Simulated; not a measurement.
Results of a calculation; reference values are marked as such.
All-electron atom: neutral californium in [Rn] 5f10 7s1 7p1 (not the ground configuration). Code: a radial shooting solver on a logarithmic mesh with Libxc functionals. Model: scalar-relativistic Kohn-Sham, PBEsol, spin-polarised, spherical densities, finite nucleus; open shells are filled with parallel spins first (spin-orbit coupling, left out, can overturn this in heavy ions); Fermi nuclear charge, rms radius 5.84 fm (estimated from 0.836 A^(1/3) + 0.57 fm).

Unscreened Slater integrals over Kohn-Sham orbitals (cm^-1). They are taken over the spin-up orbitals.

integral,value
"F0(7p,7p)",35487
"F2(7p,7p)",19227
"F0(7p,7s)",41038
"G1(7p,7s)",21353
"F0(7p,5f)",46081
"F2(7p,5f)",5814.0
"G2(7p,5f)",1438.3
"G4(7p,5f)",1254.5
"F0(7p,6p)",45339
"F2(7p,6p)",8396.0
"G0(7p,6p)",1350.1
"G2(7p,6p)",1810.4
"F0(7s,7s)",52382
"F0(7s,5f)",66725
"G3(7s,5f)",3572.0
"F0(7s,6p)",64924
"G1(7s,6p)",6225.5
"F0(5f,5f)",170200
"F2(5f,5f)",83032
"F4(5f,5f)",53801
"F6(5f,5f)",39365
"F0(5f,6p)",135140
"F2(5f,6p)",59030
"G2(5f,6p)",39332
"G4(5f,6p)",28728
"F0(6p,6p)",119870
"F2(6p,6p)",65181

Derived for the open shells (J is the average intra-shell exchange parameter used in DFT+U). 5f: F4/F2 = 0.648, F6/F2 = 0.474, J = (286 F2 + 195 F4 + 250 F6)/6435 = 6850 cm^-1. 7p: J = F2/5 = 3845 cm^-1.

The run behind this took 0.39 s on one thread (processor not recorded).
